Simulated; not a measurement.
C2H4FNSi can be A, `FC1=N[SiH2]C1`, or B, `FC1=C([SiH3])N1`.

Gas-phase electronic energies from the program, PBE0-D4/def2-TZVP geometries. CCSD(T)/CBS adds triple-zeta CCSD(T) − MP2 to the extrapolated MP2 energy (def2 sets, frozen cores). DFT in def2-TZVPP.

Task: Which isomer does CCSD(T)/CBS put lower? Give the gap. (An estimate is asked.)

Result: The calculation gave: A, by 77.5 kcal/mol.

Task: Give E(B) − E(A) in kcal/mol with PBE0-D4, ωB97M-V, MP2/def2-TZVPP, CCSD(T)/def2-SVP, LDA (SPW92), CCSD/def2-TZVPP, HF/def2-TZVPP. (An estimate is asked.)

Result: The calculation gave: PBE0-D4 77.8, ωB97M-V 79.1, MP2/def2-TZVPP 78.4, CCSD(T)/def2-SVP 74.5, LDA (SPW92) 76.8, CCSD/def2-TZVPP 78.7, HF/def2-TZVPP 82.6. None reverses the order clearly.

Task: Does the order hold for the free energy at 298.15 K (harmonic terms from PBE0-D4)? (An estimate is asked.)

Result: Computed: Yes: G(B) − G(A) = +73.4 kcal/mol.

Largest T1 diagnostic: 0.014.

From r2SCAN to r2SCAN0 (25 % exact exchange), in def2-TZVPP and without D4, E(B) − E(A) moves by +3.2 kcal/mol. At CCSD(T), def2-SVP lies −3.0 kcal/mol from the extrapolated value and def2-TZVPP −0.2 kcal/mol.

Wall times of runs on species here (9 atoms): PBE0-D4/def2-TZVPP single point (2 runs), 3.7 s each; PBE0-D4/def2-TZVP vibrational analysis (2 runs), 3 min each. They ran on 2 threads of Arm Neoverse V1. The hosts were shared, so the times are rough. The program was a development build.
